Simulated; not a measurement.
Mn4+, configuration [Ar] 3d3 (the NIST ground configuration). Calculated with a radial shooting solver on a logarithmic mesh with Libxc functionals: scalar-relativistic Kohn-Sham, r2SCAN, spin-unpolarised, spherical densities, finite nucleus; meta-GGA in the generalised Kohn-Sham scheme; Fermi nuclear charge, rms radius 3.7057 fm.

Normalised radial functions P(r) = r R(r), r in bohr:

```
   r/bohr * 1s, o 2s, + 3p (the largest magnitude, 3.64, reaches the edge; | marks zero, & curves that meet)
  0.00323                             + o   *
 0.003642                             + o   *
 0.004107                             + o    *
  0.00463                             + o     *
 0.005179                             +  o     *
 0.005839                             +  o      *
 0.006584                             +  o      *
 0.007423                             +   o       *
  0.00837                             +   o        *
 0.009362                             +   o         *
  0.01056                             +    o         *
   0.0119                             +    o          *
  0.01342                             +    o            *
  0.01501                             +     o            *
  0.01692                             +     o              *
  0.01908                             +     o               *
  0.02151                             +      o               *
  0.02426                             |+     o                *
  0.02713                             |+     o                 *
  0.03059                             |+     o                  *
  0.03449                             |+     o                   *
  0.03889                             |+     o                   *
  0.04384                             | +   o                    *
  0.04904                             | +   o                   *
  0.05529                             | +  o                   *
  0.06234                             | + o                   *
  0.07029                             | o+                  *
  0.07925                             |o +                *
  0.08864                            o|  +              *
  0.09995                          o  |   +          *
   0.1127                       o     |   +        *
   0.1271                     o       |   +     *
   0.1433                   o         |   +   *
   0.1602                 o           |   + *
   0.1807                o            |   &
   0.2037               o             |  *+
   0.2297              o              | *+
    0.259              o              |*+
   0.2896               o             *+
   0.3266                 o          +*
   0.3682                   o       + *
   0.4151                     o   +   *
   0.4681                       o+    *
   0.5236                      + o    *
   0.5903                     +    o  *
   0.6656                     +     o *
   0.7504                    +       o*
   0.8394                     +      o*
   0.9464                     +       &
    1.067                      +      &
    1.203                       +     &
    1.356                         +   &
    1.517                          +  &
    1.711                           + &
    1.929                            +&
    2.175                            +&
    2.452                             &
    2.743                             &
    3.092                             &
    3.486                             &
```

1s: eigenvalue -6512.1 eV, 0 radial nodes, <r> = 0.0609 bohr, 90 % of the charge inside 0.109 bohr. 2s: eigenvalue -812.93 eV, 1 radial node at r = 0.0822 bohr, <r> = 0.279 bohr, 90 % of the charge inside 0.432 bohr. 3p: eigenvalue -112.28 eV, 1 radial node at r = 0.312 bohr, <r> = 0.871 bohr, 90 % of the charge inside 1.33 bohr.

Timing: the run behind this needed 0.07 s on one thread (processor not recorded).
